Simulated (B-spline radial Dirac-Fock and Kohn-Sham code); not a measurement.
## Binding energies of Cf¹⁷⁺

System: californium as Cf¹⁷⁺, configuration [Xe] 4f14 5d10 5f1 6s2; nuclear rms radius 5.8435 fm (A = 251).

Input of the calculation (task.json; shells as n, l, electrons):

```json
{"items": [{
  "Z": 98,
  "q": 17,
  "cfg": [[1, 0, 2], [2, 0, 2], [2, 1, 6], [3, 0, 2], [3, 1, 6], [3, 2, 10], [4, 0, 2], [4, 1, 6], [4, 2, 10], [4, 3, 14], [5, 0, 2], [5, 1, 6], [5, 2, 10], [5, 3, 1], [6, 0, 2]],
  "A": 251,
  "rrms": 5.8435,
  "do": ["binding"]
}]}
```

Run with: `python xray_run.py task.json out`

Method: multi-electron Dirac-Fock with separately optimised hole states, Breit and Lamb-shift corrections added in first order. Computed with a radial B-spline solver. Correlation and solid-state effects are left out. Energies are counted from the vacuum level.

All terms are in eV, carry their sign (relaxation lowers the binding energy) and add up to the binding energy; ⟨r⟩ is the mean radius of the orbital in the initial state.

```tsv
subshell	−ε (Koopmans)	relaxation	Breit	self-energy	vacuum polarisation	binding energy	⟨r⟩ (bohr)
K	136324.8	-102.71	-600.01	-443.71	122.09	135300.5	0.012
L1	26576.7	-58.13	-77.14	-75.87	20.37	26385.9	0.051
L2	25672.0	-64.50	-127.84	-9.17	3.02	25473.5	0.041
L3	20401.1	-57.00	-64.64	-7.05	-0.59	20271.8	0.052
M1	7194.8	-29.88	-15.75	-17.82	4.82	7136.2	0.133
M2	6781.6	-31.67	-26.41	-2.62	0.79	6721.7	0.125
M3	5535.4	-27.63	-12.50	-1.90	-0.19	5493.2	0.145
M4	4895.4	-31.54	-11.40	1.09	-0.21	4853.3	0.124
M5	4654.1	-30.25	-7.58	0.49	-0.20	4616.6	0.130
N1	2201.5	-10.99	-3.83	-4.85	1.32	2183.2	0.288
N2	2010.1	-11.24	-6.50	-0.61	0.20	1991.9	0.286
N3	1669.9	-9.30	-2.66	-0.43	-0.07	1657.4	0.322
N4	1368.4	-9.70	-2.09	0.35	-0.07	1356.9	0.316
N5	1306.9	-9.15	-1.14	0.20	-0.07	1296.7	0.327
N6	909.0	-10.23	-0.22	0.33	-0.06	898.8	0.311
N7	892.4	-9.93	0.21	0.27	-0.06	882.8	0.316
O1	773.9	-2.42	-0.99	-1.29	0.35	769.5	0.585
O2	691.8	-2.34	-1.62	-0.12	0.05	687.8	0.603
O3	601.9	-1.76	-0.61	-0.08	-0.03	599.4	0.671
O4	475.9	-1.57	-0.39	0.11	-0.03	474.0	0.717
O5	461.4	-1.41	-0.17	0.08	-0.02	459.9	0.739
O6,7	322.7	-0.89	0.09	0.08	-0.02	322.0	0.858
P1	346.2	-0.36	-0.32	-0.42	0.12	345.3	1.100
```

For the deepest level, K (1s), the Breit terms make up -0.443 % of the binding energy, QED -0.238 % and orbital relaxation -0.076 %.

Spin-orbit splittings: 2p 5201.6 eV, 3p 1228.5 eV, 3d 236.8 eV, 4p 334.5 eV, 4d 60.13 eV, 4f 15.99 eV, 5p 88.35 eV, 5d 14.11 eV.

Going to the tabulated ground configuration of the next ion removes an electron from O6,7 (5f), computed at 322.0 eV. NIST lists 334 ± 16 eV as the ionisation energy of this species (theoretical), +12.03 eV from the computed value, within the stated uncertainty.
